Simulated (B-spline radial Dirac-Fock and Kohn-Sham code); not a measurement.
Binding energies of Hs⁷⁵⁺

System: the Hs⁷⁵⁺ ion, [Ar] 3d10 4s2 4p3 (predicted ground configuration); nuclear rms radius 5.9666 fm (A = 269).

Model: Dirac-Fock ΔSCF + Breit + QED. Program: an atomic code on a B-spline grid. Correlation energy is missing from these numbers. Energies are counted from the vacuum level. Subshells whose hole state is unreliable or did not converge are left out.

All terms are in eV, carry their sign (relaxation lowers the binding energy) and add up to the binding energy; ⟨r⟩ is the mean radius of the orbital in the initial state.

```csv
subshell,−ε (Koopmans),relaxation,Gaunt,retardation,self-energy,vacuum polarisation,binding energy,⟨r⟩ (bohr)
K (1s),179769.6,-73.24,-949.85,91.67,-684.64,223.53,178377.1,0.011
L1 (2s),40256.4,-26.46,-130.41,11.17,-127.67,41.64,40024.7,0.043
L3 (2p3/2),30361.5,-23.85,-120.62,31.34,-11.87,-1.07,30235.4,0.046
M1 (3s),14341.8,-5.38,-31.25,3.16,-30.78,10.35,14287.9,0.112
M3 (3p3/2),11651.7,-4.42,-27.44,7.42,-3.77,-0.34,11623.1,0.125
M4 (3d3/2),10976.2,-6.29,-21.40,2.28,1.36,-0.39,10951.8,0.107
M5 (3d5/2),10573.9,-5.44,-15.66,2.51,0.44,-0.35,10555.4,0.112
N1 (4s),6971.1,-0.65,-11.10,1.28,-10.56,3.57,6953.6,0.224
"N2,3 (4p)",6247.8,-0.59,-11.87,2.35,-1.70,0.22,6236.2,0.248
```

For the deepest level, K (1s), the Breit terms make up -0.481 % of the binding energy, QED -0.259 % and orbital relaxation -0.041 %.

Going to the tabulated ground configuration of the next ion removes an electron from N2,3 (4p), computed at 6236.2 eV. NIST lists 5980 ± 100 eV as the ionisation energy of this species (theoretical), -256.19 eV from the computed value. Where a p, d or f shell is open in either ion the computed value averages over both j values and all terms, while the table refers to the lowest levels; that difference holds spin-orbit splitting (largest in heavy or highly charged ions), term energies where several electrons share open shells, and correlation, and it can reach 10 % or more.
